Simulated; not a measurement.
Reaction (ligand exchange at a Y–F bond): `[NH2][Y]([NH2])[F]` + CH₃OH → `C[O][Y]([NH2])[NH2]` + H–F

Computed with an electronic-structure code on PBE0-D4/def2-TZVP structures; ΔE is electronic, products minus reactants. CBS: MP2 limit from def2 TZ/QZ plus the TZ coupled-cluster correction, frozen cores. This one scheme is used for every species. DFT in def2-TZVPP. B3LYP here is the variant with VWN-RPA as its local correlation; programs differ in this. HSE06 is defined as in plane-wave codes. def2 core potentials past Kr. For Y outer-core shells are correlated without core-valence functions, which leaves a few kJ/mol of doubt a bond. Each species was taken in one conformer, which may not be the lowest.

| level | ΔE (kJ/mol) | difference from CCSD(T)/CBS |
| --- | --- | --- |
| LDA (SPW92) | 55.8 | 3.1 |
| PBE-D4 | 61.6 | 8.9 |
| revPBE-D4 | 62.3 | 9.6 |
| r2SCAN-D4 | 62.5 | 9.8 |
| B97M-V | 63.7 | 11.0 |
| B3LYP-D4 | 60.4 | 7.7 |
| r2SCANh-D4 | 61.3 | 8.6 |
| r2SCAN0-D4 | 59.9 | 7.2 |
| HSE06-D4 | 59.2 | 6.5 |
| BHLYP-D4 | 59.3 | 6.6 |
| CAM-B3LYP-D4 | 61.8 | 9.1 |
| ωB97X-V | 63.2 | 10.5 |
| ωB97M-V | 60.6 | 7.9 |
| B2PLYP | 58.2 | 5.5 |
| PBE-QIDH | 54.8 | 2.1 |
| PBE | 64.4 | 11.7 |
| BLYP | 67.1 | 14.4 |
| r2SCAN | 63.5 | 10.8 |
| PBE0 | 62.0 | 9.3 |
| r2SCANh | 62.5 | 9.8 |
| r2SCAN0 | 61.1 | 8.4 |
| HSE06 | 61.7 | 9.0 |
| BHLYP | 63.4 | 10.7 |
| CAM-B3LYP | 64.6 | 11.9 |
| LC-ωPBE | 66.9 | 14.2 |
| RPA@PBE/def2-TZVPP | 48.5 | -4.2 |
| HF/def2-SVP | 68.0 | 15.3 |
| MP2/def2-SVP | 54.7 | 2.0 |
| CCSD/def2-SVP | 57.8 | 5.1 |
| CCSD(T)/def2-SVP | 56.3 | 3.6 |
| HF/def2-TZVPP | 64.1 | 11.4 |
| MP2/def2-TZVPP | 45.4 | -7.3 |
| SCS-MP2/def2-TZVPP | 49.4 | -3.3 |
| CCSD/def2-TZVPP | 50.8 | -1.9 |
| CCSD(T)/def2-TZVPP | 48.8 | -3.9 |
| HF/def2-QZVPP | 65.6 | 12.9 |
| SCS-MP2/def2-QZVPP | 52.1 | -0.6 |
| HF/CBS(def2) | 65.8 | 13.1 |
| MP2/CBS(def2) | 49.3 | -3.4 |
| CCSD/CBS(def2) | 54.7 | 2.0 |
| CCSD(T)/CBS | 52.7 | 0 |

Largest T1 diagnostic among the species: 0.013.

At CCSD(T), def2-SVP lies +3.6 kJ/mol from the extrapolated value and def2-TZVPP −3.9 kJ/mol. From BLYP to BHLYP (50 % exact exchange), in def2-TZVPP and without D4, ΔE moves by −3.7 kJ/mol.

CCSD(T)/CBS has its own doubt, a few kJ/mol and more with outer-core shells, so smaller differences from it don't rank the levels.

Wall times of runs on species here (2 to 12 atoms): revPBE-D4/def2-TZVPP single point (4 runs), 0.15 to 7 s each; CAM-B3LYP-D4/def2-TZVPP single point (4 runs), 0.2 to 15 s each; r2SCAN0-D4/def2-TZVPP single point (4 runs), 0.45 to 13 s each; B97M-V/def2-TZVPP single point (4 runs), 0.45 to 22 s each; PBE0-D4/def2-TZVP relaxation (4 runs), 0.76 s to 3.3 min each; CCSD(T)/def2-TZVPP single point (4 runs), 0.25 s to 13 min each. They ran on 2 to 4 threads of AMD EPYC (where recorded). Some hosts were shared with other jobs. The program was a development build.
